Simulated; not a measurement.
Reactions of CH4FISi (`FC([SiH3])I`).

Computed with an electronic-structure code on PBE0-D4/def2-TZVP structures; ΔE is electronic, products minus reactants. CCSD(T)/CBS adds triple-zeta CCSD(T) − MP2 to the extrapolated MP2 energy (def2 sets, frozen cores). This one scheme is used for every species. DFT in def2-TZVPP. No spin–orbit coupling; open shells (•) take unrestricted orbitals. Elements past krypton have def2 core potentials. For I, Mg outer-core shells are correlated without core-valence functions, which leaves a few kJ/mol of doubt a bond. One conformer a species, not always the lowest.

| reaction | r2SCAN-D4 (eV) | ωB97X-V (eV) | PBE0-D4 (eV) | CCSD(T)/CBS(def2) (eV) |
| --- | --- | --- | --- | --- |
| `FC([SiH3])I` → `F[CH]I`• + `[SiH3]`• | 3.34 | 3.67 | 3.48 | 3.75 |
| `FC([SiH3])I` → `C[SiH](F)I` | -4.01 | -3.95 | -3.96 | -4.04 |
| `FC([SiH3])I` → `FCI` + `[SiH2]` | 2.50 | 2.39 | 2.39 | 2.31 |
| `FC([SiH3])I` + `COC1O[SiH2]1` → `[SiH3]OC1O[SiH2]1` + `CC(F)I` | -1.62 | -1.57 | -1.56 | -1.62 |
| `FC([SiH3])I` + `C=N` → `C=NC(F)[SiH3]` + HI | -0.30 | -0.31 | -0.29 | -0.18 |
| `FC([SiH3])I` + `O[SiH](Cl)Cl` → `O[Si]([SiH3])(Cl)Cl` + `FCI` | -0.18 | -0.17 | -0.25 | -0.12 |
| `FC([SiH3])I` + H₂ → `[SiH3]CI` + H–F | -1.19 | -1.25 | -1.31 | -1.40 |
| `FC([SiH3])I` → `FC[SiH2]I` | -1.31 | -1.33 | -1.35 | -1.30 |
| `FC([SiH3])I` + `C[CH2][Mg][OH]` → `C[CH2][Mg][O][SiH3]` + `FCI` | -1.41 | -1.41 | -1.36 | -1.43 |
| `FC([SiH3])I` + `O[SiH3]` → `FC(I)O[SiH3]` + SiH₄ | 0.19 | 0.22 | 0.24 | 0.33 |

Largest T1 diagnostic: 0.015, for `F[CH]I`•.

Wall times of runs on species here (2 to 13 atoms): PBE0-D4/def2-TZVPP single point (23 runs), 0.05 to 8.5 s each; wB97X-V/def2-TZVPP single point (23 runs), 0.15 to 11 s each; PBE0-D4/def2-TZVP relaxation (23 runs), 0.15 to 54 s each; PBE0-D4/def2-TZVP vibrational analysis (21 runs), 0.15 s to 2.7 min each. They ran on 2 to 4 threads of various AMD EPYC, Arm Neoverse and Intel Xeon processors (where recorded). Some hosts were shared with other jobs. The program was a development build.
